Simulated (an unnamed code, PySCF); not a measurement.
C4H10BF (SMILES CC(C)(C)BF), singlet, geometry from GFN2-xTB, with bond 9-5 at 1.8 times its length. Base run: PySCF with CASSCF(2,2)/STO-3G.

PySCF was given this input:
```python
from pyscf import gto, scf, mcscf
import numpy

mol = gto.M(
    atom='''
B     0.20136119    0.08639231   -1.28444478
F     1.48974897    0.07195201   -1.54819421
H    -0.50955355    0.25021699   -2.20584993
C    -0.28530205   -0.04106086    0.22928371
C    -1.71944737   -0.57253738    0.34685318
C     0.64813264   -0.93201949    1.06222784
C    -0.24439182    1.38626093    0.81669151
H    -2.03404341   -0.58958600    1.38894726
H    -1.83857353   -2.39323927   -0.36239731
H    -2.40913676    0.05596924   -0.21105521
H     0.62185282   -1.95659334    0.69714815
H     1.67324287   -0.57509020    1.00143001
H     0.34224504   -0.93174835    2.10717819
H     0.76404899    1.79142893    0.77419048
H    -0.90603780    2.04982866    0.26407998
H    -0.56548470    1.36622374    1.85674017
''',
    basis='sto-3g',
    verbose=3,
)

mf = scf.RHF(mol)
mf.kernel()
mc = mcscf.CASSCF(mf, 2, 2)
mc.fix_spin_(ss=0.0)
mc.kernel()
occ = numpy.linalg.eigvalsh(mc.fcisolver.make_rdm1(mc.ci, mc.ncas, mc.nelecas))[::-1]
ss = mc.fcisolver.spin_square(mc.ci, mc.ncas, mc.nelecas)[0]
print('natural occupations', occ.round(4), ' <S^2>', round(ss, 4))
```

Programs used: unnamed code, PySCF; a row that names a program was run with it.

Variants of this job, named by their change:

| change | ΔE vs base (kcal/mol) | natural occupations | <S^2> of the state |
|---|---|---|---|
| base | 0.000 | 1.72 0.28 | 0.00 |
| orbitals = fixed (CASCI) | (withheld) | (withheld) | 0.00 |
| conv_tol = 1e-5 | 0.000 | 1.72 0.28 | 0.00 |
| code = unnamed | 0.026 | - | - |
| active space = 4 electrons, 3 orbitals | -0.160 | 2.00 1.72 0.28 | 0.00 |
| code = unnamed; correction = SC-NEVPT2, all electrons | -161.3 | - | - |
| state_average = 2 states | 5.05 | - | - |
| active space = 2 electrons, 3 orbitals | 0.000 | 1.72 0.28 0.00 | 0.00 |
| active space = 10 electrons, 8 orbitals | (withheld) | (withheld) | 0.00 |
| active space = 8 electrons, 8 orbitals | (withheld) | (withheld) | 0.00 |
| start = MP2 natural orbitals | 0.000 | 1.72 0.28 | 0.00 |

Question: Complete the blanks.

Answer: 
- orbitals = fixed (CASCI), ΔE vs base (kcal/mol): 9.76
- orbitals = fixed (CASCI), natural occupations: 1.76 0.24
- active space = 10 electrons, 8 orbitals, ΔE vs base (kcal/mol): -21.36
- active space = 10 electrons, 8 orbitals, natural occupations: 2.00 2.00 1.98 1.98 1.73 0.27 0.02 0.02
- active space = 8 electrons, 8 orbitals, ΔE vs base (kcal/mol): -33.62
- active space = 8 electrons, 8 orbitals, natural occupations: 1.98 1.98 1.98 1.73 0.27 0.02 0.02 0.02

Active orbitals are taken around the Fermi level unless the row says otherwise; CASSCF can end in different local minima, and two programs can end on different orbitals. State-averaged rows give the lowest state.
